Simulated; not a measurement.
Appearance energy of a fragment ion: C3H7Cl3Si → [C3H7]+ + SiCl3 + e⁻

Species: C3H7Cl3Si `CC(C)[Si](Cl)(Cl)Cl`, singlet; [C3H7]+ `C[CH+]C`, singlet; SiCl3 `Cl[Si](Cl)Cl`, doublet. 

Shapes, held fixed at every level: PBE0-D4/def2-TZVP. Programs: an electronic-structure code. Electronic energies: no zero-point or thermal term.

| level | kind | ΔE (eV) | less CCSD(T)/CBS estimate |
| --- | --- | --- | --- |
| r2SCAN-D4/def2-TZVPP | meta-GGA | +10.95 | -0.53 |
| BHLYP-D4/def2-TZVPP | global hybrid | +11.08 | -0.40 |
| PBE0-D4/def2-TZVPP | global hybrid | +11.13 | -0.35 |
| wB97M-V/def2-TZVPP | range-separated hybrid | +11.25 | -0.23 |
| CCSD(T)/def2-SVP | coupled cluster or CI | +11.22 | -0.26 |
| CCSD/def2-SVP | coupled cluster or CI | +11.17 | -0.31 |
| CCSD(T)/CBS estimate | coupled cluster or CI | +11.48 | 0.00 |

The highest level, CCSD(T)/CBS estimate, gives ΔE = +11.48 eV; the levels span +10.95 to +11.48. The column of differences is taken from that level and isn't an error. No measured value is set beside it here. Open shells run unrestricted unless RO is named. The CBS estimate extrapolates MP2 from def2-TZVPP and def2-QZVPP and adds CCSD(T) − MP2 in the triple-zeta set, cores frozen. The onset seen in experiment also holds zero-point changes and kinetic shifts.

Timing: 18 of the runs behind this (inputs of 4 to 14 atoms) took 1.6 s to 2.4 min of wall time each (median 9 s), on 2 threads of AMD EPYC 7R13 (where recorded), plus one NVIDIA H100 GPU for 6 of the runs. Some hosts and some GPUs were shared, so the times are rough. The program was a development build.
